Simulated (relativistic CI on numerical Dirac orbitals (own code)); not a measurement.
Line list: Electric-dipole lines, Db LXXXVIII

Method of calculation: Dirac-Coulomb-Breit CI, orbitals from a KLI potential per configuration, model QED (radiative potential, 1s self-energy scaled to tabulated hydrogen-like ionisation energies), unscaled Slater integrals (own radial code, finite nucleus).

CI space (outside the closed core [Ne]): 3s2 3p6, 3s2 3p5 3d, 3s 3p6 3d, 3s2 3p5 4s, 3s2 3p5 4p, 3s2 3p5 4d, 3s2 3p5 4f, 3s 3p6 4s, 3p6 3d2, 3p5 3d3, 3p5 3d2 4s, 3p5 3d2 4p, 3p5 3d2 4d, 3p5 3d2 4f, 3p6 3d 4s, 3p5 3d 4s2, 3p5 3d 4s 4p, 3p5 3d 4s 4d, 3p5 3d 4s 4f. Double excitations out of closed p, d and f shells are left out; levels of such configurations are missing from the list, as are those of other unlisted configurations, and high levels can miss mixing partners.

| λ vac (Å) | Lower | Upper | A (s⁻¹) | log gf | S velocity/length |
| --- | --- | --- | --- | --- | --- |
| 1.9415 | 3s2 3p6 1S_0 [1] | 3s2 3p5 4d 1P°_1 [42] | 9.60e+14 | 0.21 | 0.97 |
| 2.0167 | 3s2 3p5 3d 3F°_2 [10] | 3s2 3p5 4f 3G_3 [149] | 9.66e+14 | 0.62 | 0.99 |
| 2.0194 | 3s2 3p5 3d 3P°_0 [2] | 3s2 3p5 4f 3D_1 [68] | 4.92e+14 | -0.04 | 0.97 |
| 2.0205 | 3s2 3p5 3d 3F°_3 [4] | 3s2 3p5 4f 3F_3 [71] | 1.94e+14 | -0.08 | 0.98 |
| 2.0217 | 3s2 3p5 3d 3P°_1 [3] | 3s2 3p5 4f 3D_2 [70] | 5.94e+14 | 0.26 | 0.98 |
| 2.0231 | 3s2 3p5 3d 3D°_2 [5] | 3s2 3p5 4f 3F_3 [71] | 7.67e+14 | 0.52 | 0.99 |
| 2.0233 | 3s2 3p5 3d 3F°_3 [4] | 3s2 3p5 4f 3G_4 [69] | 9.60e+14 | 0.72 | 0.99 |
| 2.0248 | 3s2 3p5 3d 3D°_2 [5] | 3s2 3p5 4f 3D_2 [70] | 3.37e+14 | 0.01 | 0.98 |
| 2.0260 | 3s2 3p5 3d 3P°_1 [3] | 3s2 3p5 4f 3D_1 [68] | 4.65e+14 | -0.07 | 0.97 |
| 2.0330 | 3s2 3p5 3d 3D°_1 [11] | 3s2 3p5 4f 3F_2 [150] | 8.54e+14 | 0.42 | 0.99 |
| 2.1324 | 3s2 3p5 3d 3P°_2 [13] | 3s2 3p5 4f 3D_3 [151] | 9.29e+14 | 0.65 | 0.98 |
| 2.1343 | 3s2 3p5 3d 3F°_3 [15] | 3s2 3p5 4f 3G_4 [152] | 9.66e+14 | 0.77 | 0.99 |
| 2.1365 | 3s2 3p5 3d 3F°_4 [6] | 3s2 3p5 4f 3G_5 [73] | 9.67e+14 | 0.86 | 0.99 |
| 2.1368 | 3s2 3p5 3d 1D°_2 [7] | 3s2 3p5 4f 1F_3 [74] | 8.00e+14 | 0.58 | 0.98 |
| 2.1403 | 3s2 3p5 3d 3D°_3 [8] | 3s2 3p5 4f 3F_4 [75] | 8.62e+14 | 0.73 | 0.99 |
| 2.1553 | 3s2 3p5 3d 1P°_1 [9] | 3s2 3p5 4f 1D_2 [76] | 7.75e+14 | 0.43 | 1.00 |
| 2.4280 | 3s2 3p6 1S_0 [1] | 3s2 3p5 4s 1P°_1 [19] | 2.04e+14 | -0.27 | 0.98 |
| 4.9879 | 3s2 3p6 1S_0 [1] | 3s2 3p5 3d 3D°_1 [11] | 8.13e+13 | -0.04 | 0.92 |
| 5.0027 | 3p6 3d2 1G_4 [33] | 3p5 3d3 1G°_4 [145] | 9.28e+13 | 0.50 | 0.95 |
| 5.0758 | 3s2 3p5 3d 1D°_2 [7] | 3s 3p6 3d 1D_2 [17] | 5.37e+13 | 0.02 | 0.96 |
| 5.1021 | 3s2 3p5 3d 3F°_3 [4] | 3s 3p6 3d 3D_2 [14] | 9.67e+13 | 0.28 | 0.97 |
| 5.1032 | 3s2 3p5 4s 3P°_2 [18] | 3s 3p6 4s 3S_1 [127] | 1.20e+14 | 0.15 | 0.94 |
| 5.1051 | 3s2 3p5 3d 3F°_4 [6] | 3s 3p6 3d 3D_3 [16] | 8.88e+13 | 0.39 | 0.97 |
| 5.1110 | 3s2 3p5 3d 3D°_3 [8] | 3s 3p6 3d 1D_2 [17] | 4.28e+13 | -0.08 | 0.97 |
| 5.1248 | 3s2 3p5 3d 3P°_1 [3] | 3s 3p6 3d 3D_1 [12] | 5.57e+13 | -0.18 | 0.96 |
| 5.1445 | 3s2 3p5 3d 3D°_2 [5] | 3s 3p6 3d 3D_1 [12] | 5.64e+13 | -0.17 | 0.97 |
| 5.1616 | 3s2 3p5 3d 3D°_3 [8] | 3s 3p6 3d 3D_3 [16] | 3.67e+13 | 0.01 | 0.98 |
| 12.733 | 3s2 3p5 4p 3D_2 [21] | 3s2 3p5 4d 3F°_3 [38] | 1.47e+13 | 0.40 | 1.02 |
| 13.153 | 3s2 3p5 4s 3P°_2 [18] | 3s2 3p5 4p 3D_3 [25] | 1.45e+13 | 0.42 | 1.01 |
| 14.516 | 3s2 3p6 1S_0 [1] | 3s2 3p5 3d 1P°_1 [9] | 5.91e+12 | -0.25 | 0.80 |

Terms are leading LS components. Brackets give the number of a level in order of energy, since labels repeat. The list gives strong lines, with weight on those to low levels, among the lowest 200 of 1944 levels, so that lines to higher ones, which can be the strongest, are missing. Levels whose partners in the same complex of configurations lie outside the list can be far off, and so can their lines. Rates are taken at the computed energies, electric ones in the length gauge. A velocity-to-length ratio far from 1 marks an uncertain rate.

At this charge energies of transitions that change n are usually good to better than 1 %, and those within a shell (Δn = 0) to a few per cent.

LS names give the leading component of a level, which can be under half, so a name can repeat, a term be missing and a line seem to break the LS rules.

The calculation behind this took 2.4 s of wall time on one thread of Intel Xeon Platinum 8259CL (Skylake/Cascade Lake). The host was shared with other jobs.
